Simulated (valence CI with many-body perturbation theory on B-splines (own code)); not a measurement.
Og105+: key properties

Calculated by relativistic CI+MBPT: three valence electrons over a frozen Dirac-Fock core [Ne], a basis of 9 s, 9 p, 8 d, 6 f, 3 g, 1 h functions for each j, with the one-electron correlation potential Σ1, the two-electron term Σ2, the three-electron term Σ3, Breit, model QED; selected CI, second order for the rest, scaled by the run's own slope (own B-spline code, finite nucleus).

The last digits are not significant, and no measured levels were compared; by estimate large intervals hold to a few tenths of a per cent, small ones and those within an open d or f shell to about a per cent. The start configuration was taken from a lighter ion of the sequence.

Levels are named by their leading jj configuration (3d3/2^4 stands for four electrons in 3d with j = 3/2), which in mixed levels can hold well under half, so a name can repeat and another be missing.

Rates and lifetimes use the calculated energies. Strong lines usually hold to 10 to 20 %, long lifetimes can be off by a factor of two.

(1) What is the ground level?

(2) What is the ionisation energy?

(3) How well does LS coupling describe the low levels?

(4) Where does the other parity begin?

(5) What are the static dipole polarisabilities of the lowest levels?

Results:

(1) (3s^2 3p1/2) J=1/2, composition 100 % 3s2 3p 2P°, g = 0.604.

(2) 22809 eV.

(3) Among the lowest 20 levels the leading LS term, summed over configurations, holds 59 % on average. For single configurations the figures are 57 % in LS and 94 % in jj coupling. Terms mix most in the J = 3/2 level at 4787.6 eV, where the leading one holds 35 %.

(4) At (3s 3p1/2^2) J=1/2, 323.1 eV.

(5) (3s^2 3p1/2) J=1/2 0.000203 bohr³, of which the core gives 4.87e-06.

Cost: the run behind this took 26 s (wall time) on one thread of Arm Neoverse N1. The host was shared, so the time is rough.
